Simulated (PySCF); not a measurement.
Two species compared at the same levels of theory.

First species: C6H5NO.
Numbering: `[CH3:1][C:2](=[O:3])[C:4]#[C:5][CH2:6][C:7]#[N:8]` (hydrogens: H9, H10, H11 on C1; H12, H13 on C6)

Structure used (GFN2-xTB), in Å, numbered top down from 1:
```xyz
13
C6H5NO angstrom
C     -2.2742    0.8155    0.9118
C     -1.7929   -0.5493    0.4953
O     -2.4930   -1.5272    0.4104
C     -0.3825   -0.5781    0.2010
C      0.7881   -0.6754   -0.0594
C      2.2062   -0.7148   -0.3582
C      2.7885    0.5969   -0.1750
N      3.2343    1.6375   -0.0273
H     -1.7290    1.1398    1.7966
H     -2.0738    1.5312    0.1162
H     -3.3398    0.7855    1.1234
H      2.3575   -1.0338   -1.3953
H      2.7061   -1.4274    0.3071
```

Second species: CH9OPSi3.
SMILES: `O=C[SiH2]P([SiH3])[SiH3]`

Levels: PBE0/pcSseg-1 for dipole moment, HOMO energy, LUMO energy and HOMO–LUMO gap; GFN2-xTB for rotational constant A and rotational constant C. Geometries: GFN2-xTB. Each structure is a single optimised conformer of the isolated species, non-relativistic unless stated; the electronic structure was computed with PySCF and density fitting.

The conformers computed, where there is a choice (atom-mapped SMILES and torsion angles):
- `[O:1]=[CH:2][SiH2:3][P:4]([SiH3:5])[SiH3:6]`: O1–C2–Si3–P4 17°, C2–Si3–P4–Si5 -26°

Values for the first species:

```
Dipole moment         : 1.13 D
HOMO energy           : -8.04 eV
LUMO energy           : -1.89 eV
HOMO–LUMO gap         : 6.15 eV
Rotational constant A : 5.367 GHz
Rotational constant C : 0.760 GHz
```

Problem. Estimate the same properties for the second species, and the change in each.

Solution. 
```
             property      first     second  second less first
        dipole moment     1.13 D     2.32 D            +1.19 D
          HOMO energy   -8.04 eV   -7.08 eV           +0.96 eV
          LUMO energy   -1.89 eV   -1.87 eV           +0.02 eV
        HOMO–LUMO gap    6.15 eV    5.21 eV           -0.94 eV
rotational constant A  5.367 GHz  1.979 GHz         -3.388 GHz
rotational constant C  0.760 GHz  0.810 GHz         +0.050 GHz
```

On the first: In atomic units the dipole is 0.45 e·bohr (1 au = 2.5417 D).

On the second: The dipole matches unit charges of opposite sign 0.48 Å apart (1 e·Å = 4.8032 D).

Of two timed runs behind this (PBE0/pcSseg-1 NMR shielding; inputs of 13 to 15 atoms), the shorter took 12 s of wall time and the longer 23 s, on one thread of AMD EPYC 9R45 (where recorded). Some hosts were shared with other jobs, which can slow a run.
